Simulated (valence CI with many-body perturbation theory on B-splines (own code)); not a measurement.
# E1 line list for Cm XXXIV

Method: relativistic CI+MBPT: three valence electrons over a frozen Dirac-Fock core [Kr] 4d10 4f14, radial functions for each j: 11 s, 11 p, 10 d, 8 f, 5 g, 2 h, with the one-electron correlation potential Σ1 (screened to all orders), the two-electron term Σ2, the three-electron term Σ3, Breit, model QED; selected single and double excitations, second order for the rest, scaled by the run's own slope (own B-spline code, finite nucleus).

No measured spectrum was set against this ion. As an estimate, large intervals hold to a few tenths of a per cent, small ones and those within an open d or f shell to about a per cent. The list stops below the first excitations out of the core.

Lines 1 to 9 of 9 in falling wavelength, among levels below 1682500 cm⁻¹, chosen from the strongest by gf and those to the six lowest levels. Wavelengths and rates use the calculated energies. Electric multipoles are in the length gauge, E1 and E2 with the static RPA response of the core. Weak lines are less certain than strong ones. Lines between different terms over intervals too small for the method are left out, as are lines whose strength nearly cancels. The highest levels of a list are the least certain.

Levels are named by their leading jj configuration (3d3/2^4 stands for four electrons in 3d with j = 3/2), which in mixed levels can hold well under half, so a name can repeat and another be missing. Letters in brackets count levels of one name in rising energy.

| λ vac (Å) | Upper | Lower | A (s⁻¹) | S (a.u.) with core polarisation | S without |
| --- | --- | --- | --- | --- | --- |
| 626.7 | (5s^2 5p3/2) J=3/2 | (5s 5p1/2^2) J=1/2 | 1.76e+06 | 8.56e-04 | 1.01e-03 |
| 186.0 | (5s 5p1/2 5p3/2) J=3/2 [a] | (5s^2 5p3/2) J=3/2 | 2.51e+09 | 3.19e-02 | 3.79e-02 |
| 171.3 | (5s 5p1/2 5p3/2) J=5/2 | (5s^2 5p3/2) J=3/2 | 1.42e+10 | 2.11e-01 | 2.51e-01 |
| 163.9 | (5s 5p1/2^2) J=1/2 | (5s^2 5p1/2) J=1/2 | 3.16e+10 | 1.37e-01 | 1.63e-01 |
| 155.4 | (5s 5p1/2 5p3/2) J=3/2 [b] | (5s^2 5p3/2) J=3/2 | 1.98e+10 | 1.47e-01 | 1.74e-01 |
| 153.9 | (5s 5p1/2 5p3/2) J=1/2 | (5s^2 5p3/2) J=3/2 | 2.46e+10 | 8.84e-02 | 1.05e-01 |
| 76.50 | (5s 5p1/2 5p3/2) J=3/2 [a] | (5s^2 5p1/2) J=1/2 | 5.58e+09 | 4.93e-03 | 5.77e-03 |
| 70.77 | (5s 5p1/2 5p3/2) J=3/2 [b] | (5s^2 5p1/2) J=1/2 | 4.98e+11 | 3.48e-01 | 4.08e-01 |
| 70.45 | (5s 5p1/2 5p3/2) J=1/2 | (5s^2 5p1/2) J=1/2 | 8.11e+11 | 2.80e-01 | 3.28e-01 |

Timing: the calculation behind this took 1.7 min of wall time on one thread of Arm Neoverse V1. The host was shared with other jobs.
